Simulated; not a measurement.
Reactions of `[OH][SnH2][SeH]`.

Program: an electronic-structure code. Geometries: PBE0-D4/def2-TZVP. ΔE: electronic, gas phase. CCSD(T)/CBS adds triple-zeta CCSD(T) − MP2 to the extrapolated MP2 energy (def2 sets, frozen cores). This one scheme is used for every species. DFT in def2-TZVPP. B3LYP here is the variant with VWN-RPA as its local correlation; programs differ in this. Elements past krypton have def2 core potentials. For Ga, Ge, Se, Sn outer-core shells are correlated without core-valence functions, which leaves a few kJ/mol of doubt a bond. Scalar relativity is left out up to krypton. Each species was taken in one conformer, which may not be the lowest.

```
                                                                              reaction  CCSD(T)/CBS(def2) (kcal/mol)
                                 `[OH][SnH2][SeH]` + CH₃NH₂ → `C[NH][SnH2][OH]` + H₂Se                          20.1
             `[OH][SnH2][SeH]` + `[CH3][AlH][CH3]` → `[CH3][AlH][SnH2][OH]` + `C[SeH]`                          21.6
               `[OH][SnH2][SeH]` + `[OH][Ge][SH]` → `[SH][SnH2][SeH]` + `[OH][Ge][OH]`                             ?
   `[OH][SnH2][SeH]` + `[OH][Ga]([OH])[Cl]` → `[OH][Ga]([OH])[SeH]` + `[OH][SnH2][Cl]`                          -0.2
                                      `[OH][SnH2][SeH]` + H–F → `[OH][SnH2][F]` + H₂Se                           5.9
               `[OH][SnH2][SeH]` + `CC(O)(F)CO` → `O[CH2][SnH2][OH]` + `CC(O)(F)[SeH]`                             ?
                           `[OH][SnH2][SeH]` + `COC=O` → `C[O][SnH2][OH]` + `O=C[SeH]`                          28.0
                      `[OH][SnH2][SeH]` + `C[SiH2]N` → `C[SiH](N)[SeH]` + `[OH][SnH3]`                             ?
`[OH][SnH2][SeH]` + `F[SiH](Cl)[NH][GeH3]` → `[Cl][SnH2][SeH]` + `O[SiH](F)[NH][GeH3]`                         -18.3
                                     `[OH][SnH2][SeH]` + PH₃ → `P[SeH]` + `[OH][SnH3]`                          18.5
```

Question: Fill in the missing values. (An estimate is asked.)

Answer: the program gave: `[OH][SnH2][SeH]` + `[OH][Ge][SH]` → `[SH][SnH2][SeH]` + `[OH][Ge][OH]`: -6.6 kcal/mol; `[OH][SnH2][SeH]` + `CC(O)(F)CO` → `O[CH2][SnH2][OH]` + `CC(O)(F)[SeH]`: +36.8 kcal/mol; `[OH][SnH2][SeH]` + `C[SiH2]N` → `C[SiH](N)[SeH]` + `[OH][SnH3]`: +4.0 kcal/mol.

Largest T1 diagnostic: 0.015, for `COC=O`.

Wall times of runs on species here (2 to 13 atoms): PBE0-D4/def2-TZVPP single point (29 runs), 0.15 to 13 s each on 2 to 4 threads, plus one NVIDIA H100 GPU for one of the runs; PBE0-D4/def2-TZVP relaxation (29 runs), 0.76 s to 2.5 min each on 2 to 4 threads, plus one NVIDIA H100 GPU for 4 of the runs; CCSD(T)/def2-TZVPP single point (29 runs), 0.25 s to 6.2 min each on 2 to 4 threads, plus one NVIDIA H100 GPU for 5 of the runs; PBE0-D4/def2-TZVP vibrational analysis (21 runs), 1.2 s to 2.2 min each on 2 to 4 threads, plus one NVIDIA H100 GPU for 2 of the runs. They ran on various AMD EPYC, Arm Neoverse and Intel Xeon processors (where recorded). Some hosts and some GPUs were shared with other jobs. The program was a development build.
